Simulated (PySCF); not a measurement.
Related species of one series. The calculation used core-valence-separated Tamm–Dancoff BHandHLYP/aug-pcX-1 (pcseg-1 on H, def2-SVPD on Ge) in PySCF, non-relativistic, gas phase, PBE0-D3(BJ)/def2-SVP geometry. Absolute energies from this functional tend to lie a few eV below measured edges; no shift was applied. One conformer each. Roots within 0.03 eV on the same or equivalent atoms are summed; «strongest» means within the roots computed.

Question: Order them by the first intense line (a tenth or more of the edge's strongest) of the carbon K edge, lowest first.
A. `[CH3:1][NH:2][GeH:3]([GeH3:4])[GeH3:5]`
B. `[O:1]=[C:2]([OH:3])[GeH:4]([GeH3:5])[GeH3:6]`
C. `[H]/[N:1]=[CH:2]\[GeH:3]([GeH3:4])[GeH3:5]`

Answer: C (282.66 eV), B (284.70 eV), A (285.94 eV).

```json
{"SMILES": "[H]/N=[CH]\\[GeH]([GeH3])[GeH3]", "E (eV)": "282.66", "f": "0.066", "core hole on": "C2", "site": "C=N carbon", "polarised": "normal to the local trigonal plane (1s→π*)", "strongest line (eV)": "282.66", "its f": "0.066"}
{"SMILES": "O=[C](O)[GeH]([GeH3])[GeH3]", "E (eV)": "284.70", "f": "0.084", "core hole on": "C2", "site": "carbonyl carbon", "polarised": "normal to the local trigonal plane (1s→π*)", "strongest line (eV)": "284.70", "its f": "0.084"}
{"SMILES": "C[NH][GeH]([GeH3])[GeH3]", "E (eV)": "285.94", "f": "0.014", "core hole on": "C1", "site": "N-methyl carbon", "polarised": "–", "strongest line (eV)": "286.83", "its f": "0.063, sum of 2"}
```

The range is 3.28 eV. The lines marked π* (up to 284.70 eV) lie below the first intense lines of the neutral species whose SMILES has no multiple bond at carbon (from 285.94 eV).

Time and hardware: 3 timed runs behind this (inputs of 14 to 16 atoms) took 17 to 48 s of wall time each, on one thread of AMD EPYC 9R45 or Arm Neoverse N1. The hosts were shared with other jobs, which can slow a run.
